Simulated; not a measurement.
Reactions of CH$_{5}$BClNO (`NCB(O)Cl`).

Isolated molecules relaxed with PBE0-D4/def2-TZVP; ΔE leaves out vibrations. CCSD(T)/CBS is the MP2 limit (def2-TZVPP, def2-QZVPP) plus CCSD(T) − MP2 in def2-TZVPP, frozen cores. This one scheme is used for every species. Functionals use def2-TZVPP. Open shells (•) are unrestricted, without spin–orbit coupling. One conformer a species, not always the lowest. Close contacts that the SMILES don't draw, and that count in the energies: Al···Cl 2.46 Å in `Cl[CH2][AlH][Cl]`.

| reaction | CCSD(T)/CBS(def2) (kJ/mol) |
| --- | --- |
| `NCB(O)Cl` → `O[B]Cl`• + `[CH2]N`• | 405 |
| `NCB(O)Cl` + `C[Si](C)(C)N` → `CB(Cl)CN` + `C[Si](C)(N)O` | 6 |
| `NCB(O)Cl` + NH₃ → `NCB(N)O` + HCl | ? |
| `NCB(O)Cl` + `[AlH2][CH2]Cl` → `NCBO` + `Cl[CH2][AlH][Cl]` | -113 |
| `NCB(O)Cl` + CH₃SH → `CSB(O)Cl` + CH₃NH₂ | ? |
| `NCB(O)Cl` + H₂ → `OBCl` + CH₃NH₂ | -25 |
| `NCB(O)Cl` + HCl → `OB(Cl)CCl` + NH₃ | -33 |
| `NCB(O)Cl` + `C=C=CCO` → `NCB(O)O` + `C=C=CCCl` | ? |
| `NCB(O)Cl` + H₂O → `OB(O)Cl` + CH₃NH₂ | -123 |
| `NCB(O)Cl` + CH₄ → `CB(Cl)CN` + H₂O | 122 |

Question: Fill in the missing values. (An estimate is asked.)

Answer: The calculation gave: `NCB(O)Cl` + NH₃ → `NCB(N)O` + HCl: -29.5 kJ/mol; `NCB(O)Cl` + CH₃SH → `CSB(O)Cl` + CH₃NH₂: -72.3 kJ/mol; `NCB(O)Cl` + `C=C=CCO` → `NCB(O)O` + `C=C=CCCl`: -82.0 kJ/mol.

Largest T1 diagnostic: 0.016, for `[CH2]N`•.

Wall times of runs on species here (2 to 16 atoms): PBE0-D4/def2-TZVPP single point (24 runs), 0.05 to 10 s each on 2 to 8 threads, plus one NVIDIA H100 GPU for one of the runs; PBE0-D4/def2-TZVP vibrational analysis (17 runs), 0.15 s to 4 min each on 2 to 8 threads. They ran on various AMD EPYC, Arm Neoverse and Intel Xeon processors (where recorded). Some hosts and some GPUs were shared, so the times are rough. The program was a development build.
